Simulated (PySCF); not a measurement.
The aim was a calculation of NO (SMILES [N]=O), doublet, at a GFN2-xTB geometry with BHANDHLYP/def2-SVP, TDA in PySCF.

The PySCF input:
```python
from pyscf import gto, scf, dft, tdscf

mol = gto.M(
    atom='''
N    -0.00000000   -0.00000000   -0.61623737
O     0.00000000    0.00000000    0.53920770
''',
    basis='def2-svp',
    spin=1,
    verbose=4,
)

mf = dft.UKS(mol)
mf.xc = 'bhandhlyp'
mf.kernel()
td = mf.TDA()
td.nstates = 5
td.analyze()
td.kernel()
```

It wrote (shortened):

```
diis_space = 8
diis_damp = 0
SCF conv_tol = 1e-09
SCF conv_tol_grad = None
SCF max_cycles = 50
direct_scf = True
direct_scf_tol = 1e-13
number electrons alpha = 8  beta = 7
XC library pyscf.dft.libxc version 7.1.2
    S. Lehtola, C. Steigemann, M. J. T. Oliveira, and M. A. L. Marques,  SoftwareX 7, 1–5 (2018)
XC functionals = bhandhlyp
    A. D. Becke,  J. Chem. Phys. 98, 1372 (1993)
    Defined through Gaussian implementation.
radial grids:
    Treutler-Ahlrichs [JCP 102, 346 (1995); DOI:10.1063/1.469408] (M4) radial grids

becke partition: Becke, JCP 88, 2547 (1988); DOI:10.1063/1.454033
pruning grids: <function nwchem_prune>
grids dens level: 3
symmetrized grids: False
atomic radii adjust function: <function treutler_atomic_radii_adjust>
small_rho_cutoff = 0
Set gradient conv threshold to 3.16228e-05
tot grids = 27984
init E= -129.837350922265

cycle= 1 E= -129.669143922003  delta_E= 0.168  |g|= 0.356  |ddm|= 1.32
cycle= 2 E= -129.592994262556  delta_E= 0.0761  |g|= 0.588  |ddm|= 0.52
cycle= 3 E= -129.71838304632  delta_E= -0.125  |g|= 0.0452  |ddm|= 0.343
cycle= 4 E= -129.719182996445  delta_E= -0.0008  |g|= 0.0103  |ddm|= 0.0333
cycle= 5 E= -129.719254615477  delta_E= -7.16e-05  |g|= 0.00245  |ddm|= 0.0141
cycle= 6 E= -129.719262914006  delta_E= -8.3e-06  |g|= 0.0011  |ddm|= 0.00387
cycle= 7 E= -129.719266917207  delta_E= -4e-06  |g|= 0.000666  |ddm|= 0.00278
cycle= 8 E= -129.719269430411  delta_E= -2.51e-06  |g|= 0.000287  |ddm|= 0.00315
cycle= 9 E= -129.719269913866  delta_E= -4.83e-07  |g|= 0.00013  |ddm|= 0.00147
cycle= 10 E= -129.719270008164  delta_E= -9.43e-08  |g|= 1.89e-05  |ddm|= 0.000785
cycle= 11 E= -129.719270009192  delta_E= -1.03e-09  |g|= 5.3e-06  |ddm|= 7.89e-05
cycle= 12 E= -129.719270009205  delta_E= -1.37e-11  |g|= 3e-06  |ddm|= 7.23e-06
Extra cycle  E= -129.719270009201  delta_E= 4.09e-12  |g|= 4.75e-06  |ddm|= 4.58e-06
converged SCF energy = -129.719270009201  <S^2> = 0.75483847  2S+1 = 2.0048326
Traceback (most recent call last):
  File "input.py", line 18, in <module>
  File "site-packages/pyscf/tdscf/uhf.py", line 573, in analyze
TypeError: unsupported operand type(s) for *: 'NoneType' and 'float'
```

**Question.** Diagnose this run.

**Answer.** td.analyze() was called ahead of td.kernel(). The run stops with an error: `TypeError: unsupported operand type(s) for *: 'NoneType' and 'float'`. Mend: kernel first.
```diff
 td.nstates = 5
+td.kernel()
 td.analyze()
-td.kernel()
```
The mended run converges to -129.71927 Eh.
